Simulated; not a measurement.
cis-Mn(NH3)2(malonaldehydate)2 (C6H12MnN2O4). Charge 0, multiplicity 6. Geometry PBE-D4/def2-SVP; atoms count from 1.

Cartesian coordinates in Å:
```
C -2.759 0.159 0.155
C -2.885 1.262 -0.719
C -1.821 2.111 -1.095
C 1.418 -2.520 0.784
C 1.103 -2.990 -0.510
C 0.650 -2.172 -1.570
Mn 0.285 0.282 0.199
N 0.413 1.043 2.358
N 2.111 1.395 -0.623
O -1.706 -0.258 0.730
O -0.605 2.030 -0.738
O 1.343 -1.326 1.212
O 0.449 -0.919 -1.550
H 0.951 0.279 2.794
H -0.550 0.971 2.713
H 0.796 1.939 2.685
H 2.932 1.707 -0.090
H 1.654 2.224 -1.032
H 2.452 0.824 -1.409
H -3.703 -0.412 0.364
H -3.882 1.478 -1.131
H -2.087 2.951 -1.791
H 1.775 -3.295 1.513
H 1.220 -4.066 -0.706
H 0.447 -2.698 -2.542
```

Single mean-field runs in def2-TZVP are fitted with def2-universal-jkfit. Another isomer (sextet) lies 0.03 eV lower at PBE0-D4/def2-TZVP; other spin states weren't run for this one.

(1) Estimate the Mulliken populations from the PBE0/def2-TZVP orbitals of the program.

(2) Where does the spin sit?

(3) And the Mayer bond orders between heavy atoms (over 0.3)?

## Answers

(1) 
| atom | charge (e) | spin (α − β) | d electrons |
| --- | --- | --- | --- |
| C1 | 0.19 | 0.01 | – |
| C2 | -0.29 | 0.00 | – |
| C3 | 0.18 | 0.01 | – |
| C4 | 0.18 | 0.01 | – |
| C5 | -0.29 | 0.00 | – |
| C6 | 0.19 | 0.01 | – |
| Mn7 | 0.94 | 4.91 | 5.30 |
| N8 | -0.70 | 0.00 | – |
| N9 | -0.70 | 0.00 | – |
| O10 | -0.48 | 0.00 | – |
| O11 | -0.49 | 0.00 | – |
| O12 | -0.49 | 0.00 | – |
| O13 | -0.47 | 0.00 | – |
| H14 | 0.28 | 0.00 | – |
| H15 | 0.28 | 0.00 | – |
| H16 | 0.25 | 0.00 | – |
| H17 | 0.25 | 0.00 | – |
| H18 | 0.29 | 0.00 | – |
| H19 | 0.27 | 0.00 | – |
| H20 | 0.09 | 0.00 | – |
| H21 | 0.12 | 0.00 | – |
| H22 | 0.09 | 0.00 | – |
| H23 | 0.09 | 0.00 | – |
| H24 | 0.12 | 0.00 | – |
| H25 | 0.09 | 0.00 | – |
Mulliken values depend strongly on the basis.

(2) Summed by element: C 0.05, Mn 4.91, N 0.00, O 0.01, H 0.03, of 5 unpaired in all. Largest on single atoms: Mn7 4.91, C3 0.01, C4 0.01.

(3) Mn7–O10 0.34 (2.13 Å); Mn7–O13 0.34 (2.13 Å); C1–C2 1.35 (1.41 Å); C1–O10 1.54 (1.27 Å); C2–C3 1.37 (1.41 Å); C3–O11 1.58 (1.27 Å); C4–C5 1.37 (1.41 Å); C4–O12 1.58 (1.27 Å); C5–C6 1.35 (1.41 Å); C6–O13 1.54 (1.27 Å).
